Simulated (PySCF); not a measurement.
**Fm(74+): ionisation energy**

Fm(74+) [Ar] 3d8 (3F) → Fm(75+) [Ar] 3d7 (4F), as a difference of total energies. Calculation: PySCF 2.14, in an uncontracted even-tempered set (16 s from 25 bohr⁻², ratio 2.5; 10 p from 33 bohr⁻², ratio 2.5; 7 d from 33 bohr⁻², ratio 2.5; 4 f from 130 bohr⁻², ratio 2.7; 3 g from 190 bohr⁻², ratio 2.7); the non-relativistic Hamiltonian (point nucleus). Correlated levels: outer shells: [Ne] frozen; virtual orbitals above 40 to 60 times the deepest correlated orbital energy dropped. The calculations carry no spin-orbit coupling.

```
                method  ionisation energy (eV)
                   UHF                  9590.5
                   LDA                  9588.9
                   PBE                  9589.3
                  PBE0                  9590.2
                r2SCAN                  9592.3
                 M06-L                  9594.7
                  BP86                  9590.3
    MP2 (outer shells)                  9591.8
SCS-MP2 (outer shells)                  9591.9
```

Spin-orbit coupling is strong in these open shells (close to jj coupling). The scalar numbers leave it out and a first-order estimate fails, so it can dominate the gap to the real levels.

All relativistic terms are absent from these numbers, so their closeness to the reference says little about the methods.

For comparison: 9570 ± 90 eV (theoretical estimate listed by NIST; NIST Atomic Spectra Database, ionization energies).
